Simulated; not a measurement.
Final energies of GaCl2 ([Cl][Ga][Cl]) in kcal/mol relative to the state "doublet", each level at its own relaxed geometry (unnamed code in def2-TZVP; the program runs unrestricted). An optimiser finds the nearest stationary point, so a lower structure may exist.

The multiplicity alone is fixed; the levels may sit in different spatial states of the open shells.

The structure taken as zero, at PBE0/def2-TZVP:

```xyz
3

Ga     0.4933    -0.0176     0.5372
Cl     1.1066     0.3555    -1.4999
Cl    -1.5998    -0.3380     0.9627
```
Charge 0, spin multiplicity 2.

```
state                                                                    ends at PBE0 as    PBE  r2SCAN  B3LYP (VWN5)  PBE0
-------  -------------------------------------------------------------------------------  -----  ------  ------------  ----
quartet  bonds of the start, bent, 71°, with the ligands Cl···Cl only 2.67 Å apart (C2v)  108.3   108.4         112.5     …
doublet                                             bonds of the start, bent, 119° (C2v)    0.0     0.0           0.0   0.0
```

Problem. Estimate the withheld PBE0 energies.

Solution. 
- quartet, PBE0: 111.1
